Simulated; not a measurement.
Ionisation ladder of radium, from Ra XXIII to Ra XLIV. Each ion is in the ground configuration listed by NIST, and IE = E(next ion) - E(this ion). Calculated with a radial shooting solver on a logarithmic mesh with Libxc functionals: scalar-relativistic Kohn-Sham, exchange-only LDA, spin-polarised, spherical densities, point nucleus; open shells are filled with parallel spins first (spin-orbit coupling, left out, can overturn this in heavy ions).

\begin{tabular}{lrrrrrrrrr}
species & configuration & E (hartree) & IE, Delta-SCF (eV) & -e(HOMO) (eV) & HOMO & <r> HOMO (bohr) & IE, NIST (eV) & kind & error (eV) \\ \hline
Ra XXIII & [Kr] 4d10 4f14 5s2 5p4 & -24770.0050 & 620.56 & 606.67 & 5p down & 0.747 & 630 & theory & -9.4 \\
Ra XXIV & [Kr] 4d10 4f14 5s2 5p3 & -24747.1998 & 656.95 & 642.42 & 5p up & 0.742 & 660 & theory & -3.1 \\
Ra XXV & [Kr] 4d10 4f14 5s2 5p2 & -24723.0574 & 686.94 & 672.42 & 5p up & 0.736 & 740 & theory & -53.1 \\
Ra XXVI & [Kr] 4d10 4f14 5s2 5p1 & -24697.8126 & 716.80 & 702.41 & 5p up & 0.730 & 770 & theory & -53.2 \\
Ra XXVII & [Kr] 4d10 4f14 5s2 & -24671.4706 & 847.26 & 831.76 & 5s & 0.669 & 860 & theory & -12.7 \\
Ra XXVIII & [Kr] 4d10 4f14 5s1 & -24640.3344 & 882.89 & 867.23 & 5s up & 0.665 & 900 & theory & -17.1 \\
Ra XXIX & [Kr] 4d10 4f14 & -24607.8888 & 1024.2 & 996.31 & 4f & 0.369 & 970 & theory & +54.2 \\
Ra XXX & [Kr] 4d10 4f13 & -24570.2505 & 1081.2 & 1052.8 & 4f down & 0.365 & 1040 & theory & +41.2 \\
Ra XXXI & [Kr] 4d10 4f12 & -24530.5172 & 1139.3 & 1110.4 & 4f down & 0.360 & 1110 & theory & +29.3 \\
Ra XXXII & [Kr] 4d10 4f11 & -24488.6503 & 1198.3 & 1169.0 & 4f down & 0.356 & 1180 & theory & +18.3 \\
Ra XXXIII & [Kr] 4d10 4f10 & -24444.6121 & 1258.4 & 1228.6 & 4f down & 0.352 & 1250 & theory & +8.4 \\
Ra XXXIV & [Kr] 4d10 4f9 & -24398.3656 & 1319.5 & 1289.2 & 4f down & 0.348 & 1320 & theory & -0.5 \\
Ra XXXV & [Kr] 4d10 4f8 & -24349.8750 & 1381.5 & 1350.7 & 4f down & 0.344 & 1390 & theory & -8.5 \\
Ra XXXVI & [Kr] 4d10 4f7 & -24299.1054 & 1460.3 & 1428.5 & 4f up & 0.339 & 1460 & theory & +0.3 \\
Ra XXXVII & [Kr] 4d10 4f6 & -24245.4411 & 1525.2 & 1493.0 & 4f up & 0.336 & 1530 & theory & -4.8 \\
Ra XXXVIII & [Kr] 4d10 4f5 & -24189.3898 & 1591.2 & 1558.5 & 4f up & 0.332 & 1610 & theory & -18.8 \\
Ra XXXIX & [Kr] 4d10 4f4 & -24130.9156 & 1658.0 & 1624.9 & 4f up & 0.329 & 1680 & theory & -22.0 \\
Ra XL & [Kr] 4d10 4f3 & -24069.9835 & 1725.9 & 1692.3 & 4f up & 0.326 & 1750 & theory & -24.1 \\
Ra XLI & [Kr] 4d10 4f2 & -24006.5589 & 1794.6 & 1760.6 & 4f up & 0.322 & 1820 & theory & -25.4 \\
Ra XLII & [Kr] 4d10 4f1 & -23940.6086 & 1864.2 & 1829.8 & 4f up & 0.319 & 1880 & theory & -15.8 \\
Ra XLIII & [Kr] 4d10 & -23872.0997 & 2223.5 & 2192.4 & 4d & 0.340 & 2208 & theory & +15.5 \\
Ra XLIV & [Kr] 4d9 & -23790.3878 & 2289.2 & 2257.9 & 4d down & 0.338 & 2271 & theory & +18.2 \\
\end{tabular}

Reference values: NIST Atomic Spectra Database (exp. = measured, semi-emp. = semi-empirical, theory = theoretical value adopted there). The ionisation energy per charge of the ion left behind rises most, in proportion, at Ra XLIII ([Kr] 4d10), from 44.386 to 51.709 eV. Open shells are spherical and high-spin; term and fine-structure splittings are not resolved. Spin-orbit splitting is averaged out at the scalar-relativistic level.

Run times: 23 timed runs behind this took 0.19 to 0.31 s of wall time each (median 0.22 s), on one thread (processor not recorded).
